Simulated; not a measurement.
Molecule: bifluoride, HF₂ (charge -1, singlet). It need not be the lowest isomer of its formula. 
Coordinates optimised at B3LYP-D3(BJ)/def2-TZVP:
SMILES: F.[F-]
```xyz
3

F      0.0000     0.0000    -1.1497
H      0.0000     0.0000     0.0000
F      0.0000     0.0000     1.1497
```
Charge -1, spin multiplicity 1.

Basis-set convergence of Hartree-Fock and CCSD correlation energies (hartree) with the program. Valence correlation only, unless marked. Spin-orbit coupling is left out. Non-relativistic.

| basis | functions | E(HF) | E(corr, CCSD) |
|---|---|---|---|
| def2-SVPD | 54 | -199.35081 | -0.44565 |
| def2-TZVPPD | 97 | -199.58689 | -0.56175 |
| def2-QZVPPD | 165 | -199.59405 | -0.60628 |

Extrapolating the two largest sets (X = 3 and 4) as X^-3: E(corr) = (64·(-0.60628) - 27·(-0.56175))/37 = -0.6388 Eh, an estimate of the basis-set limit. The largest set recovers 94.9 % of it, the smallest 69.8 %.
